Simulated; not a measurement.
One start relaxed at several levels (unnamed code in def2-TZVP; PBE unrestricted, r2SCAN unrestricted, B3LYP (VWN5) unrestricted, PBE0 unrestricted): SiCl2, multiplicity 1.

```xyz
3

Si     0.0230    -0.0293     0.8510
Cl     1.0021     1.2327    -0.4365
Cl    -1.0251    -1.2034    -0.4145
```
Charge 0, spin multiplicity 1.

Bonds are judged by distance (1.2 times the sum of covalent radii, 1.32 for bridging hydrogen, 1.5 where pieces are held stiffly; atoms across a flat four-ring of two O, N, S or halogen bridges, and doubly bridged s-block atoms, are not joined).

```csv
level,first stationary point,lowering from it (kcal/mol),final structure,point group,Cl–Si bonds (Å),lowest mode (cm⁻¹),"rough cost (core-s, shared machine)"
PBE,minimum,0.0,"same bonds, bent, 102°",C2v,2.099,185,20
r2SCAN,minimum,0.0,"same bonds, bent, 101°",C2v,2.083,198,50
B3LYP (VWN5),minimum,0.0,"same bonds, bent, 102°",C2v,2.096,191,30
PBE0,minimum,0.0,"same bonds, bent, 101°",C2v,…,…,40
```

Q: Estimate the withheld PBE0 entries.

A: 
- PBE0, Cl–Si bonds (Å): 2.078
- PBE0, lowest mode (cm⁻¹): 197

No other multiplicity that converged ends lower. At the end point <S²> = 0.00.
